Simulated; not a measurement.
Mt4+, 105 electrons, occupied as [Rn] 5f14 6d5.

Method: scalar-relativistic Kohn-Sham, PBEsol, spin-polarised, spherical densities, finite nucleus; open shells are filled with parallel spins first (spin-orbit coupling, left out, can overturn this in heavy ions); Fermi nuclear charge, rms radius 6.02 fm (estimated from 0.836 A^(1/3) + 0.57 fm); computed with a radial shooting solver on a logarithmic mesh with Libxc functionals.

Energy parts (eV):
part                       energy
total                 -1185765.95
kinetic                1533419.49
electron-nucleus      -3123661.49
Hartree                 421805.35
exchange-correlation    -17329.30

Orbitals (lengths in bohr, moments of r in powers of bohr; <r^-3> diverges for s and p1/2):
| orbital | occ. | eigenvalue (eV) | <r^4> | <r^-3> |
|---|---|---|---|---|
| 1s down | 1 | -178459.4 | 7.411e-08 | - |
| 1s up | 1 | -178459.4 | 7.411e-08 | - |
| 2s up | 1 | -35876.53 | 9.196e-06 | - |
| 2s down | 1 | -35876.36 | 9.196e-06 | - |
| 2p up | 3 | -27495.40 | 0.00001058 | 101800 |
| 2p down | 3 | -27495.23 | 0.00001058 | 101800 |
| 3s up | 1 | -9568.553 | 0.0003260 | - |
| 3s down | 1 | -9568.481 | 0.0003260 | - |
| 3p up | 3 | -7322.789 | 0.0004642 | 26460 |
| 3p down | 3 | -7322.716 | 0.0004642 | 26460 |
| 3d up | 5 | -5876.223 | 0.0003716 | 2420 |
| 3d down | 5 | -5876.096 | 0.0003716 | 2420 |
| 4s up | 1 | -2716.134 | 0.006126 | - |
| 4s down | 1 | -2715.986 | 0.006126 | - |
| 4p up | 3 | -1988.465 | 0.009653 | 7584 |
| 4p down | 3 | -1988.330 | 0.009652 | 7583 |
| 4d up | 5 | -1437.703 | 0.01175 | 651.3 |
| 4d down | 5 | -1437.543 | 0.01175 | 651.3 |
| 4f up | 7 | -914.3693 | 0.01092 | 152.6 |
| 4f down | 7 | -914.2171 | 0.01092 | 152.6 |
| 5s up | 1 | -713.2647 | 0.09089 | - |
| 5s down | 1 | -712.9208 | 0.09092 | - |
| 5p up | 3 | -472.9729 | 0.1633 | 2118 |
| 5p down | 3 | -472.6691 | 0.1632 | 2117 |
| 5d up | 5 | -275.3459 | 0.2890 | 158.4 |
| 5d down | 5 | -275.0358 | 0.2875 | 158.4 |
| 6s up | 1 | -156.6563 | 1.741 | - |
| 6s down | 1 | -155.1598 | 1.687 | - |
| 6p up | 3 | -95.1874 | 4.330 | 392.2 |
| 5f up | 7 | -94.3014 | 0.8589 | 25.26 |
| 5f down | 7 | -93.6057 | 0.8187 | 25.54 |
| 6p down | 3 | -92.3683 | 4.165 | 407.0 |
| 6d up | 5 | -47.7833 | 15.88 | 18.56 |
| 6d down | 0 | -43.9254 | 16.42 | 19.03 |

The highest occupied level is 6d up at -47.783 eV. The spin density at the nucleus is -204.8 e/bohr^3 (1s -1.4, 2s -12.9, 3s 4.3, 4s 7.0, 5s 0.8, 6s -202.6). Spin moment in Bohr magnetons: 5. The density falls to 0.001 e/bohr^3 at r = 3.38 bohr. The electron density at the nucleus is 3.07e+07 e/bohr^3 (large components only). For comparison, the ionisation energy in NIST's Atomic Spectra Database is 50 eV (theoretical). In exact Kohn-Sham theory the highest level is minus the ionisation energy, but local and semilocal functionals leave it too shallow, through self-interaction and a potential that decays too fast; potentials with the right tail come closer.

Time and hardware: the calculation behind this took 0.34 s of wall time on one thread (processor not recorded).
